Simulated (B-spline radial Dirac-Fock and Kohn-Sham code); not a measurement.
## Magnetic form factor of the 4f shell of Fr²⁹⁺

System: francium as Fr²⁹⁺, configuration [Kr] 4d10 4f12.

Level of theory: relativistic Hartree-Fock (Dirac-Fock) wave functions, averaged over the configuration; an atomic code on a B-spline grid. ⟨j_K⟩ is the integral of the 4f radial density with the spherical Bessel function j_K(4πsr), s = sin θ/λ.

Hund's rules give S = 1, L = 5, J = 6 for 4f12, so g = 1.167, and the dipole approximation is F = ⟨j0⟩ + C₂⟨j2⟩ with C₂ = (2 − g)/g = 0.714.

| s (Å⁻¹) | ⟨j0⟩ | ⟨j2⟩ | ⟨j4⟩ | ⟨j6⟩ | F (dipole) |
| --- | --- | --- | --- | --- | --- |
| 0 | 1.0000 | 0.0000 | 0.0000 | 0.0000 | 1.0000 |
| 0.06 | 0.9958 | 0.0017 | 0.0000 | 0.0000 | 0.9970 |
| 0.07 | 0.9944 | 0.0023 | 0.0000 | 0.0000 | 0.9960 |
| 0.09 | 0.9907 | 0.0037 | 0.0000 | 0.0000 | 0.9933 |
| 0.1 | 0.9885 | 0.0046 | 0.0000 | 0.0000 | 0.9918 |
| 0.12 | 0.9835 | 0.0066 | 0.0000 | 0.0000 | 0.9882 |
| 0.15 | 0.9743 | 0.0102 | 0.0000 | 0.0000 | 0.9816 |
| 0.17 | 0.9672 | 0.0130 | 0.0001 | 0.0000 | 0.9765 |
| 0.21 | 0.9503 | 0.0196 | 0.0002 | 0.0000 | 0.9644 |
| 0.25 | 0.9304 | 0.0274 | 0.0003 | 0.0000 | 0.9499 |
| 0.3 | 0.9013 | 0.0386 | 0.0006 | 0.0000 | 0.9289 |
| 0.35 | 0.8681 | 0.0512 | 0.0012 | 0.0000 | 0.9046 |
| 0.42 | 0.8157 | 0.0705 | 0.0023 | 0.0001 | 0.8661 |
| 0.5 | 0.7492 | 0.0942 | 0.0044 | 0.0001 | 0.8164 |
| 0.6 | 0.6595 | 0.1243 | 0.0083 | 0.0004 | 0.7483 |
| 0.72 | 0.5485 | 0.1582 | 0.0154 | 0.0010 | 0.6615 |
| 0.86 | 0.4227 | 0.1908 | 0.0266 | 0.0024 | 0.5590 |
| 1.02 | 0.2939 | 0.2153 | 0.0426 | 0.0053 | 0.4476 |
| 1.22 | 0.1648 | 0.2252 | 0.0645 | 0.0114 | 0.3256 |
| 1.46 | 0.0596 | 0.2115 | 0.0885 | 0.0220 | 0.2107 |

Radial moments of the shell: ⟨r²⟩ = 0.1567, ⟨r⁴⟩ = 0.04128, ⟨r⁶⟩ = 0.01655 in powers of bohr.

Values without a named source are computed, but for edge energies of neutral atoms, which are taken from tables.
